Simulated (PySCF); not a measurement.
Ga(Et)(OH)(OEt), SMILES CC[O][Ga]([OH])[CH2]C (C4H11GaO2) (GFN2-xTB optimised geometry):

```
18

Ga    -0.211    -0.311     0.000
C     -1.497    -1.912     0.001
C     -0.774    -3.250     0.032
H     -2.118    -1.819    -0.890
H     -2.148    -1.793     0.867
H     -0.161    -3.343     0.930
H     -0.124    -3.364    -0.836
H     -1.494    -4.068     0.027
O      1.546    -0.311     0.000
H      2.148    -1.050     0.001
O     -1.111     1.192     0.000
C     -0.927     2.588    -0.007
C      0.542     2.985    -0.027
H     -1.435     2.993    -0.892
H     -1.412     2.999     0.888
H      1.017     2.568    -0.914
H      0.646     4.068    -0.031
H      1.040     2.573     0.851
```

Level of theory: PBE0/def2-SVP (PySCF).

Q: What are the frontier orbital energies and the dipole moment?

A: HOMO-2 -7.69 eV, HOMO-1 -7.49 eV, HOMO -7.39 eV, LUMO 0.10 eV, LUMO+1 0.29 eV; dipole moment 1.39 D.

On the same geometry PySCF with PBE/def2-SVP gives HOMO-2 -6.18 eV, HOMO-1 -6.09 eV, HOMO -5.84 eV, LUMO -0.80 eV, LUMO+1 -0.48 eV; dipole moment 1.31 D.

Meta-Löwdin charges at PBE0/def2-SVP: Ga1 0.81, C2 -0.37, C3 -0.28, H4 0.11, H5 0.11, H6 0.09, H7 0.09, H8 0.10, O9 -0.67, H10 0.33, O11 -0.56, C12 0.06, C13 -0.31, H14 0.09, H15 0.09, H16 0.10, H17 0.10, H18 0.10.
